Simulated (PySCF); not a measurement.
**Heteronuclear NMR**

Bonds (- single, = double, # triple, : aromatic): C1-P2, P2-N3, N3:C4, C4:C5, C5:C6, C6:C7, P2-C8, C8-F9, C8-F10, C8-F11, C7:N3. C1 carries H12, H13, H14; C4 carries H15; C5 carries H16; C6 carries H17; C7 carries H18.

PySCF 2.14 calculation with structure optimised with GFN2-xTB and σ from GIAO-PBE0/pcSseg-1; gas phase, fast rotation and ring inversion assumed for equivalent nuclei, a single conformation, no relativistic terms.

Problem. Predict the ¹⁹F NMR data.

Solution. 
```json
{"atoms": "F9/F10/F11", "environment": "fluorine of a CF3 group", "σ (ppm)": "253.0", "δ (ppm)": "-67.6"}
```

Shieldings were converted by a linear fit to measured shifts: ¹⁹F (scatter 6.0 ppm rms, 7.0 ppm with the 5 outliers that the fit left out vs CFCl3, solution or neat liquid, with a term for F on sp3 carbon). A few per cent of atoms miss by over 2 rms, more outside the fitted compound classes.

On a 500 MHz spectrometer ¹⁹F resonates near 470.5 MHz, so 1 ppm is 470.5 Hz.

Problem. Predict the ³¹P NMR data.

Solution. 
```csv
atoms,environment,σ (ppm),δ (ppm)
P2,"phosphorus bonded to 2 C, N",304.9,17.5
```

Shieldings were converted by a linear fit to measured shifts: ³¹P (scatter 18.1 ppm rms vs H3PO4, solution or neat liquid). Occasional misses reach two or three times the rms, and more in compound classes unlike the fitted ones.

On a 600 MHz spectrometer ³¹P resonates near 242.9 MHz, so 1 ppm is 242.9 Hz.

Problem. Where does ¹⁵N resonate?

Solution. 
```
atoms                 environment  σ (ppm)  δ (ppm)
   N3  pyrrole-type ring nitrogen     96.2   -236.7
```

Shieldings were converted by a linear fit to measured shifts: ¹⁵N: δ = -148.07 − 0.921σ (rms 6.3 ppm, 71 shifts vs CH3NO2, solution or neat liquid). A few per cent of atoms miss by over 2 rms, more outside the fitted compound classes.

On a 600 MHz spectrometer ¹⁵N resonates near 60.8 MHz, so 1 ppm is 60.8 Hz.

Run time: the PBE0/pcSseg-1 NMR shielding run behind this (18 atoms in its input) took 3.1 min (wall time) on one thread (processor not recorded).
